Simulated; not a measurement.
Values are calculated unless marked as measured or tabulated.
Species: As+. Configuration: [Ar] 3d10 4s2 4p2. Level of theory: Dirac Kohn-Sham, SOGGA, spin-unpolarised, spherical densities, finite nucleus; open shells fill j = l - 1/2 first; Fermi nuclear charge, rms radius 4.0968 fm (a radial shooting solver on a logarithmic mesh with Libxc functionals).

Normalised radial functions P(r) = r R(r) (large component), r in bohr:

r	3p3/2
0.005921	0.0132
0.008833	0.0278
0.01328	0.0580
0.01998	0.1168
0.03004	0.2224
0.04517	0.3891
0.06793	0.5963
0.1022	0.7333
0.1524	0.5809
0.2292	-0.0496
0.3447	-0.9321
0.5183	-1.3727
0.7794	-1.0278
1.172	-0.4136
1.763	-0.0794
2.629	-0.0059
3.954	-0.0001
5.946	0.0000

3p3/2: eigenvalue -141.30 eV, 1 radial node at r = 0.224 bohr, <r> = 0.621 bohr, 90 % of the charge inside 0.953 bohr.

Time and hardware: the run behind this took 0.11 s of wall time on one thread (processor not recorded).
